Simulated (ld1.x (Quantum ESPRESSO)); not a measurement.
## Ta (Z = 73): ultrasoft pseudisation with PBE, fully relativistic reference atom.

Input for ld1.x (Quantum ESPRESSO) 7.5:

```
&input
   title='Ta', zed=73., rel=2, dft='PBE', iswitch=3,
   config='[Xe] 4f14 5d3 6s1 6p0', rel_dist='average',
   nld=5, rlderiv=2.45, eminld=-8.0, emaxld=5.0, deld=0.04
 /
 &inputp
   pseudotype=3, tm=.true., lloc=-1, rcloc=1.95,
   nlcc=.false.,
   file_pseudopw='Ta.UPF', file_wfcaegen='ae.wfc', file_wfcncgen='nc.wfc', file_beta='beta', file_chi='chi', file_wfcusgen='us.wfc'
 /
6
5S  1  0   2.00   0.00  1.75  2.25  0.0
6S  2  0   1.00   0.00  1.75  2.25  0.0
5P  2  1   6.00   0.00  1.70  2.10  0.0
6P  3  1   0.00   0.00  1.70  2.10  0.0
5D  3  2   3.00   0.00  1.35  1.70  0.0
5D  3  2   0.00  -0.10  1.35  1.70  0.0
 &test
   configts(1)='5s2 5p6 5d3 6s1 6p0'
 /
```

Command:

```bash
ld1.x < Ta.in > Ta.out
```

The program printed (shortened: banner, matrices, multipoles, cross overlaps and the repeated all-electron block are left out):

```
[... start of the log left out ...]

      Wfc   5D  rcut= 1.363  Using Troullier-Martins method
      Wfc-us  5D rcutus= 1.707  Estimated cut-off energy=    39.71 Ry

       Warning: n=2, l=1 expected 0 nodes, found 1
       Setting wfc to zero for this iteration
       (This warning will only be printed once per wavefunction)

       Zero norm: self consistency problem; state:  3 (l=  1, j=1.5)

     ------------------- End of pseudopotential generation -------------------

     Computing logarithmic derivative in   2.43710
       Zero norm: self consistency problem; state:  2 (l=  1, j=0.5)
       Zero norm: self consistency problem; state:  3 (l=  1, j=1.5)

       Warning: n=2, l=0 expected 1 nodes, found 0
       Setting wfc to zero for this iteration
       (This warning will only be printed once per wavefunction)

       Zero norm: self consistency problem; state:  6 (l=  0, j=0.5)

       Warning: n=1, l=0 expected 0 nodes, found 1
       Setting wfc to zero for this iteration
       (This warning will only be printed once per wavefunction)

       Zero norm: self consistency problem; state:  1 (l=  0, j=0.5)
       Zero norm: self consistency problem; state:  2 (l=  1, j=0.5)
       Zero norm: self consistency problem; state:  3 (l=  1, j=1.5)

 %%%%%%%%%%%%%%%%%%%%%%%%%%%%%%%%%%%%%%%%%%%%%%%%%%%%%%%%%%%%%%%%%%%%%%%%%%%%%%
     Error in routine chargeps (1):
     negative rho
 %%%%%%%%%%%%%%%%%%%%%%%%%%%%%%%%%%%%%%%%%%%%%%%%%%%%%%%%%%%%%%%%%%%%%%%%%%%%%%

     stopping ...
```

The run stopped because the pseudo-density turned negative during the self-consistent test, most likely because a state had been found with a wrong node count and its wave set to zero before.

The run took about 1.3 s on one core of a shared server CPU.
